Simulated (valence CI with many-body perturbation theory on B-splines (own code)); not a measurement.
The numbers below are computed, except where a source is named.
Ladder of approximations for Ds⁴⁵⁺

Level of theory: configuration interaction combined with many-body perturbation theory (CI+MBPT): five valence electrons over a frozen Dirac-Fock core [Kr] 4d10 4f14, radial functions for each j: 9 s, 9 p, 8 d, 6 f, 3 g, 1 h, with the one-electron correlation potential Σ1, the two-electron term Σ2, the three-electron term Σ3, Breit, model QED; selected CI, second order for the rest (own B-spline code, finite nucleus).

No measured spectrum was set against this ion. As an estimate, large intervals hold to a few tenths of a per cent, small ones and those within an open d or f shell to about a per cent. The list stops below the first excitations out of the core. The start configuration was taken from a lighter ion of the sequence.

Each rung adds one term. CI alone is the Dirac-Coulomb CI over the frozen core; QED comes last and gives the full result, which names the levels. Energies are above (5s^2 5p1/2^2 5p3/2) J=3/2 on the same rung, in cm⁻¹.

Levels are named by their leading jj configuration (3d3/2^4 stands for four electrons in 3d with j = 3/2), which in mixed levels can hold well under half, so a name can repeat and another be missing.

```tsv
Level	CI alone
(5s^2 5p1/2^2 5d3/2) J=3/2	1319500
(5s^2 5p1/2^2 5d5/2) J=5/2	1697920
(5s^2 5p1/2 5p3/2^2) J=3/2	1869720
(5s^2 5p1/2 5p3/2^2) J=5/2	1905410
(5s^2 5p1/2 5p3/2^2) J=1/2	1954720
(5s 5p1/2^2 5p3/2^2) J=5/2	2744620
(5s 5p1/2^2 5p3/2^2) J=1/2	2852970
(5s 5p1/2^2 5p3/2^2) J=3/2	2864070
```

(1) What do these energies become with core correlation, Breit and QED?

(2) How does the ionisation energy move along the ladder, and which term matters most?

Results:

(1) (5s^2 5p1/2^2 5d3/2) J=3/2 1315350 (-4154); (5s^2 5p1/2^2 5d5/2) J=5/2 1687180 (-10737); (5s^2 5p1/2 5p3/2^2) J=3/2 1866530 (-3187); (5s^2 5p1/2 5p3/2^2) J=5/2 1900890 (-4520); (5s^2 5p1/2 5p3/2^2) J=1/2 1948940 (-5785); (5s 5p1/2^2 5p3/2^2) J=5/2 2739520 (-5099); (5s 5p1/2^2 5p3/2^2) J=1/2 2842690 (-10282); (5s 5p1/2^2 5p3/2^2) J=3/2 2849670 (-14396).

(2) CI alone 1842.4, + Σ1 1844.8, + Σ2 1846.0, + Σ3 1845.8, + Breit 1844.2, + QED 1843.8 eV. The largest step is Σ1, 2.4 eV.

Cost: the calculation behind this took 2.2 min of wall time on one thread of Arm Neoverse V1. The host was shared with other jobs, which can slow a run.
